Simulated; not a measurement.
Results at the PBE0-D4/def2-TZVP geometry: HOMO energy (ωB97M-V/def2-TZVPP) -10.03 eV; size of the dipole moment (ωB97M-V/def2-TZVPP) 2.16 D; HOMO–LUMO gap (PBE/def2-TZVPP) 4.25 eV.

Each molecule was computed in one conformer, which needn't be the lowest.

Problem. Which molecule gave them?
A. `C#CC#C`
B. `[OH][GaH][CH2][AlH2]`
C. `[F][Al]1[SiH2]C[SiH2]1`
D. `FC(Cl)C=S`

Solution. B. The others give `FC(Cl)C=S`: -9.46, 0.25, 2.00; `C#CC#C`: -9.80, 0.00, 4.80; `[F][Al]1[SiH2]C[SiH2]1`: -8.54, 1.09, 2.81.

Wall times of runs on species here: PBE0-D4/def2-TZVP vibrational analysis (2 runs), 24 s to 2.5 min each. They ran on 2 to 4 threads of Arm Neoverse V1. Shared hosts; development build.
